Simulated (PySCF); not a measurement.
# TDDFT excited states: C5H12Si

Compound: C5H12Si.
Numbering: `[CH3:1]/[CH:2]=[C:3](\[CH3:4])[CH2:5][SiH3:6]` (hydrogens: H7, H8, H9 on C1; H10 on C2; H11, H12, H13 on C4; H14, H15 on C5; H16, H17, H18 on Si6)

Structure used (PBE0-D3(BJ)/def2-SVP), in Å, numbered top down from 1:
```xyz
18
C5H12Si angstrom
C     -2.6006   -0.5480   -0.1706
C     -1.1830   -0.5404   -0.6547
C     -0.2334    0.3015   -0.2136
C     -0.5369    1.3427    0.8316
C      1.1791    0.2348   -0.7210
Si     2.3292   -0.6679    0.4847
H     -3.0795    0.4399   -0.2808
H     -2.6689   -0.8095    0.9004
H     -3.2131   -1.2739   -0.7230
H     -0.9065   -1.2736   -1.4210
H     -1.1774    2.1405    0.4178
H      0.3765    1.8202    1.2144
H     -1.0779    0.9172    1.6916
H      1.5864    1.2470   -0.8908
H      1.2306   -0.2988   -1.6842
H      3.7374   -0.6604   -0.0238
H      2.3132   -0.0092    1.8279
H      1.8817   -2.0847    0.6457
```

Computed with TDDFT CAM-B3LYP/def2-SVPD, vertical, gas phase, core orbitals frozen in the response (PySCF 2.14.0, density-fitted response routines).

Q: What does the calculation give for the low-lying excited states?

A: 

```json
{"state": "S1", "λ (nm)": "203.6", "E (eV)": "6.09", "f": "0.038", "|μ| (D)": "1.27", "main configurations (H = HOMO, L = LUMO)": "H→L (87%)"}
{"state": "S2", "λ (nm)": "194.1", "E (eV)": "6.39", "f": "0.342", "|μ| (D)": "3.76", "main configurations (H = HOMO, L = LUMO)": "H→L+1 (94%)"}
{"state": "S3", "λ (nm)": "182.2", "E (eV)": "6.81", "f": "0.011", "|μ| (D)": "0.66", "main configurations (H = HOMO, L = LUMO)": "H→L+3 (45%), H→L+2 (34%), H→L+4 (11%)"}
{"state": "S4", "λ (nm)": "175.5", "E (eV)": "7.06", "f": "0.021", "|μ| (D)": "0.89", "main configurations (H = HOMO, L = LUMO)": "H→L+4 (42%), H→L+3 (37%), H→L+6 (10%)"}
{"state": "S5", "λ (nm)": "173.2", "E (eV)": "7.16", "f": "0.042", "|μ| (D)": "1.24", "main configurations (H = HOMO, L = LUMO)": "H→L+2 (40%), H→L+4 (28%), H→L+3 (12%)"}
{"state": "S6", "λ (nm)": "164.8", "E (eV)": "7.52", "f": "0.039", "|μ| (D)": "1.17", "main configurations (H = HOMO, L = LUMO)": "H→L+6 (76%)"}
{"state": "S7", "λ (nm)": "164.2", "E (eV)": "7.55", "f": "0.0027", "|μ| (D)": "0.31", "main configurations (H = HOMO, L = LUMO)": "H→L+5 (92%)"}
{"state": "S8", "λ (nm)": "155.8", "E (eV)": "7.96", "f": "0.022", "|μ| (D)": "0.85", "main configurations (H = HOMO, L = LUMO)": "H→L+7 (73%)"}
{"state": "S9", "λ (nm)": "152.5", "E (eV)": "8.13", "f": "0.031", "|μ| (D)": "1.01", "main configurations (H = HOMO, L = LUMO)": "H→L+9 (38%), H→L+8 (29%)"}
{"state": "S10", "λ (nm)": "151.2", "E (eV)": "8.20", "f": "0.024", "|μ| (D)": "0.89", "main configurations (H = HOMO, L = LUMO)": "H→L+8 (49%), H→L+9 (22%), H-1→L+1 (9%)"}
```

Triplets (Tamm–Dancoff): T1 3.93 eV, H→L+1 (71%), H→L (10%); T2 6.00 eV, H→L (75%), H→L+1 (11%); T3 6.69 eV, H→L+3 (44%), H→L+2 (31%), H→L+4 (11%); T4 6.92 eV, H→L+3 (41%), H→L+4 (28%), H→L+6 (11%).

The lowest singlet comes at 204 nm (588 kJ/mol) in the ultraviolet; it is of moderate strength; its leading configuration is HOMO→LUMO (87%). The most intense listed level is S2 at 6.39 eV (194 nm, f = 0.342), 0.30 eV above S1. Löwdin shares by element: HOMO carbon 76% or more (atoms not listed hold the other 24%); LUMO carbon 25% or more, silicon 24% (atoms not listed hold the other 52%). Orbital energies (eV): HOMO-3 -10.82, HOMO-2 -10.71, HOMO-1 -10.61, HOMO -7.74, LUMO 1.12, LUMO+1 1.39, LUMO+2 1.69. The listed states span 2.11 eV. Weighted by f, the mean energy of these states is 6.77 eV. The vertical ionisation energy (ΔSCF) is 8.40 eV, 0.19 eV above S10. Only the lowest 10 singlets were computed, as vertical energies without vibronic structure.

One conformer stands for the species.

Cost: the TDDFT CAM-B3LYP/def2-SVPD run behind this (18 atoms in its input) needed 3.4 min on one thread of Intel Xeon at 2.5 GHz, with a peak memory of 1 GiB. The host was shared with other jobs.
